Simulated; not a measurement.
Relaxation path of C3H5Cl (intended: SMILES C=C(C)Cl) (positions of C1 and Cl4 exchanged; pre-relaxed with PBE0-D3(BJ)/def2-TZVP). Calculation: frozen-core MP2/def2-TZVP, restricted.

```xyz
9

C      0.9646     1.3728    -0.8104
C     -0.0811     0.8554    -0.5292
C     -1.3381     0.2225    -0.1844
Cl     1.6828    -1.6846     1.0955
H      1.8919     1.8311    -1.0595
H      1.8991    -2.7545     1.7633
H     -1.9638     0.8958     0.4060
H     -1.1624    -0.6824     0.4020
H     -1.8930    -0.0560    -1.0833
```
Charge 0, spin multiplicity 1.

Energy above the end point at the optimiser's evaluations (trial steps that it rejected included):

```
evaluation | kcal/mol
        1 | ############################## 0.28
        2 | ## 0.02
        3 | ####### 0.06
        4 | ## 0.02
        5 |  0.00
        6 |  0.00
        7 |  0.00
        8 |  0.00
        9 |  0.00
       10 |  0.00
```

Distances along the way (Å):

| evaluation | Cl4–H8 | C1–H6 | C2–Cl4 | Cl4–H6 |
|---|---|---|---|---|
| 1 | 3.10 | 4.95 | 3.49 | 1.28 |
| 2 | 3.07 | 4.94 | 3.46 | 1.28 |
| 4 | 3.11 | 4.95 | 3.48 | 1.28 |
| 6 | 3.10 | 4.93 | 3.47 | 1.28 |
| 8 | 3.11 | 4.92 | 3.47 | 1.28 |
| 10 | 3.12 | 4.91 | 3.47 | 1.28 |

Outcome: it ends as a complex of C3H4 + ClH (closest contact Cl4···H8 3.1 Å), SMILES C#CC.Cl; very flat minimum (lowest mode 9i cm⁻¹; its symmetry is not resolved) (Cs). Distances between the pieces and their soft modes are only loosely converged. Another start of this set ends 29.3 kcal/mol lower at this level (the intended structure, SMILES C=C(C)Cl; Cs).
